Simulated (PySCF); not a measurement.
Isomers of C6H9FSi.

All values: B3LYP/def2-SVPD (PySCF) at GFN2-xTB geometries, gas phase, one conformer each. Core orbitals are frozen in the response; Δα² is half the sum of the squared differences of the principal polarisabilities.

(1) Rank by mean static polarisability, lowest first.
A. `[F:1][CH2:2][C:3]#[C:4][CH:5]1[CH2:6][SiH2:7][CH2:8]1` with C4–C5–C6–Si7 -132°, C5–C6–Si7–C8 9°, C6–Si7–C8–C5 -9°, C4–C5–C8–Si7 132°
B. `[CH:1]#[C:2][C@@H:3]([CH3:4])[C@@H:5]1[CH2:6][Si@H:7]1[F:8]` with C2–C3–C5–C6 45°
C. `[CH:1]#[C:2][C@@:3]1([F:4])[CH2:5][CH2:6][SiH2:7][CH2:8]1` with C2–C3–C5–C6 174°, C3–C5–C6–Si7 -36°, C5–C6–Si7–C8 12°, C6–Si7–C8–C3 14°
D. `[CH3:1][CH2:2][C:3]1=[CH:4][SiH2:5][CH:6]=[C:7]1[F:8]` with C1–C2–C3–C4 -104°

(2) Rank by dipole moment, highest first.
A. `[CH3:1][C:2]1=[CH:3][SiH2:4][C:5]([CH2:6][F:7])=[CH:8]1` with Si4–C5–C6–F7 180°
B. `[CH3:1][CH2:2][C:3]1=[CH:4][SiH2:5][CH:6]=[C:7]1[F:8]` with C1–C2–C3–C4 -104°
C. `[F:1][CH2:2][C:3]#[C:4][CH:5]1[CH2:6][SiH2:7][CH2:8]1` with C4–C5–C6–Si7 -132°, C5–C6–Si7–C8 9°, C6–Si7–C8–C5 -9°, C4–C5–C8–Si7 132°
D. `[CH:1]#[C:2][C@@:3]1([F:4])[CH2:5][CH2:6][SiH2:7][CH2:8]1` with C2–C3–C5–C6 174°, C3–C5–C6–Si7 -36°, C5–C6–Si7–C8 12°, C6–Si7–C8–C3 14°

(3) Rank by polarisability anisotropy Δα, highest first.
A. `[F:1][CH2:2][C:3]#[C:4][CH:5]1[CH2:6][SiH2:7][CH2:8]1` with C4–C5–C6–Si7 -132°, C5–C6–Si7–C8 9°, C6–Si7–C8–C5 -9°, C4–C5–C8–Si7 132°
B. `[CH:1]#[C:2][C@@H:3]([CH3:4])[C@@H:5]1[CH2:6][Si@@H:7]1[F:8]` with C2–C3–C5–C6 162°
C. `[CH3:1][C:2]1=[CH:3][SiH2:4][C:5]([CH2:6][F:7])=[CH:8]1` with Si4–C5–C6–F7 180°
D. `[CH:1]#[C:2][C@@H:3]([CH3:4])[C@@H:5]1[CH2:6][Si@H:7]1[F:8]` with C2–C3–C5–C6 45°
E. `[CH:1]#[C:2][C@@:3]1([F:4])[CH2:5][CH2:6][SiH2:7][CH2:8]1` with C2–C3–C5–C6 174°, C3–C5–C6–Si7 -36°, C5–C6–Si7–C8 12°, C6–Si7–C8–C3 14°

Answers

(1) B (13.64 Å³), C (13.89 Å³), D (14.16 Å³), A (14.71 Å³).

(2) C (2.10 D), D (1.81 D), A (1.42 D), B (1.25 D).

(3) A (8.43 Å³), C (6.45 Å³), E (5.97 Å³), B (4.69 Å³), D (1.88 Å³).

All values together:

| SMILES | μ (D) | HOMO (eV) | LUMO (eV) | α (Å³) | Δα (Å³) |
| --- | --- | --- | --- | --- | --- |
| C#C[C@@H](C)[C@@H]1C[Si@@H]1F | 1.76 | -6.79 | -0.04 | 13.96 | 4.69 |
| C#C[C@@H]1C[SiH2][C@H](F)C1 | 1.77 | -7.59 | -0.11 | 13.95 | 6.10 |
| FCC#CC1C[SiH2]C1 | 2.10 | -7.25 | -0.28 | 14.71 | 8.43 |
| CC1=C[SiH2]C(CF)=C1 | 1.42 | -6.30 | -1.57 | 14.37 | 6.45 |
| C#C[C@@H]1C[SiH2][C@@H](F)C1 | 1.68 | -7.52 | 0.06 | 13.97 | 6.11 |
| C#C[C@@]1(F)CC[SiH2]C1 | 1.81 | -7.70 | -0.03 | 13.89 | 5.97 |
| C#C[C@@H](C)[C@@H]1C[Si@H]1F | 1.45 | -6.74 | -0.01 | 13.64 | 1.88 |
| CCC1=C[SiH2]C=C1F | 1.25 | -6.49 | -1.63 | 14.16 | 6.37 |

Conformers: `[CH:1]#[C:2][C@@H:3]([CH3:4])[C@@H:5]1[CH2:6][Si@@H:7]1[F:8]` with C2–C3–C5–C6 162°; `[CH:1]#[C:2][C@@H:3]1[CH2:4][SiH2:5][C@H:6]([F:7])[CH2:8]1` with C2–C3–C4–Si5 -162°, C3–C4–Si5–C6 15°, C4–Si5–C6–F7 132°, Si5–C6–C8–C3 -37°; `[F:1][CH2:2][C:3]#[C:4][CH:5]1[CH2:6][SiH2:7][CH2:8]1` with C4–C5–C6–Si7 -132°, C5–C6–Si7–C8 9°, C6–Si7–C8–C5 -9°, C4–C5–C8–Si7 132°; `[CH3:1][C:2]1=[CH:3][SiH2:4][C:5]([CH2:6][F:7])=[CH:8]1` with Si4–C5–C6–F7 180°; `[CH:1]#[C:2][C@@H:3]1[CH2:4][SiH2:5][C@@H:6]([F:7])[CH2:8]1` with C2–C3–C4–Si5 -162°, C3–C4–Si5–C6 16°, C4–Si5–C6–F7 -106°, Si5–C6–C8–C3 -36°; `[CH:1]#[C:2][C@@:3]1([F:4])[CH2:5][CH2:6][SiH2:7][CH2:8]1` with C2–C3–C5–C6 174°, C3–C5–C6–Si7 -36°, C5–C6–Si7–C8 12°, C6–Si7–C8–C3 14°; `[CH:1]#[C:2][C@@H:3]([CH3:4])[C@@H:5]1[CH2:6][Si@H:7]1[F:8]` with C2–C3–C5–C6 45°; `[CH3:1][CH2:2][C:3]1=[CH:4][SiH2:5][CH:6]=[C:7]1[F:8]` with C1–C2–C3–C4 -104°.

Time and hardware: 8 timed runs behind this (TDDFT B3LYP/def2-SVPD; inputs of 17 atoms) took 46 s to 2.6 min of wall time each (median 93 s), on one thread of various Arm Neoverse and Intel Xeon processors (where recorded). Some hosts were shared, so the times are rough.
